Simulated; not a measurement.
Sm12+, 50 electrons, occupied as [Kr] 4d10 4f2 5s2 (the NIST ground configuration).

All-electron calculation, scalar-relativistic Kohn-Sham, PBE, spin-polarised, spherical densities, finite nucleus; open shells are filled with parallel spins first (spin-orbit coupling, left out, can overturn this in heavy ions); Fermi nuclear charge, rms radius 5.0819 fm. Program: a radial shooting solver on a logarithmic mesh with Libxc functionals.

Energy parts (eV):
| part | energy |
|---|---|
| total | -282613.10 |
| kinetic | 302150.64 |
| electron-nucleus | -676479.15 |
| Hartree | 97897.50 |
| exchange-correlation | -6182.09 |

Orbitals (lengths in bohr, moments of r in powers of bohr; <r^-3> diverges for s and p1/2; r(max) is where P^2 peaks):
\begin{tabular}{lrrrrrr}
orbital & occ. & eigenvalue (eV) & <r^-3> & <r^2> & r(max) & <r> \\ \hline
1s down & 1 & -46901.75 & - & 0.0007049 & 0.01449 & 0.02274 \\
1s up & 1 & -46901.74 & - & 0.0007049 & 0.01449 & 0.02274 \\
2s up & 1 & -7856.243 & - & 0.01111 & 0.08215 & 0.09702 \\
2s down & 1 & -7856.228 & - & 0.01111 & 0.08215 & 0.09702 \\
2p up & 3 & -7033.181 & 10160 & 0.008919 & 0.06635 & 0.08548 \\
2p down & 3 & -7033.174 & 10160 & 0.008919 & 0.06635 & 0.08548 \\
3s up & 1 & -1902.317 & - & 0.07422 & 0.2337 & 0.2549 \\
3s down & 1 & -1901.313 & - & 0.07416 & 0.2336 & 0.2548 \\
3p up & 3 & -1644.931 & 2102 & 0.07430 & 0.2291 & 0.2532 \\
3p down & 3 & -1643.935 & 2104 & 0.07423 & 0.2290 & 0.2531 \\
3d up & 5 & -1296.223 & 285.2 & 0.06271 & 0.1878 & 0.2309 \\
3d down & 5 & -1295.458 & 285.6 & 0.06262 & 0.1877 & 0.2308 \\
4s up & 1 & -555.3468 & - & 0.3675 & 0.5362 & 0.5712 \\
4s down & 1 & -553.0626 & - & 0.3676 & 0.5362 & 0.5713 \\
4p up & 3 & -469.2763 & 484.3 & 0.4090 & 0.5581 & 0.6006 \\
4p down & 3 & -467.0258 & 483.7 & 0.4092 & 0.5581 & 0.6008 \\
4d up & 5 & -348.0542 & 56.81 & 0.4737 & 0.5774 & 0.6416 \\
4d down & 5 & -345.8393 & 56.69 & 0.4744 & 0.5774 & 0.6421 \\
5s up & 1 & -225.6950 & - & 1.549 & 1.135 & 1.180 \\
5s down & 1 & -224.3927 & - & 1.559 & 1.138 & 1.184 \\
4f up & 2 & -214.3275 & 9.522 & 0.5962 & 0.5605 & 0.7102 \\
4f down & 0 & -212.1300 & 9.489 & 0.6007 & 0.5611 & 0.7125 \\
\end{tabular}

The highest occupied level is 4f up at -214.33 eV. Spin moment in Bohr magnetons: 2. The electron density at the nucleus is 5.572e+05 e/bohr^3 (large components only). The density falls to 0.001 e/bohr^3 at r = 2.25 bohr. The spin density at the nucleus is -0.451 e/bohr^3 (1s 0.039, 2s -0.327, 3s -5.854, 4s 1.502, 5s 4.189). For comparison, the ionisation energy in NIST's Atomic Spectra Database is 237 eV (theoretical). In exact Kohn-Sham theory the highest level is minus the ionisation energy, but local and semilocal functionals leave it too shallow, through self-interaction and a potential that decays too fast; potentials with the right tail come closer. Summed over all electrons, <r^2> = 13.53 bohr^2, which gives a Langevin (diamagnetic) susceptibility term of -10.7 x 10^-6 cm^3/mol.

Cost: the calculation behind this took 0.23 s on one thread (processor not recorded).
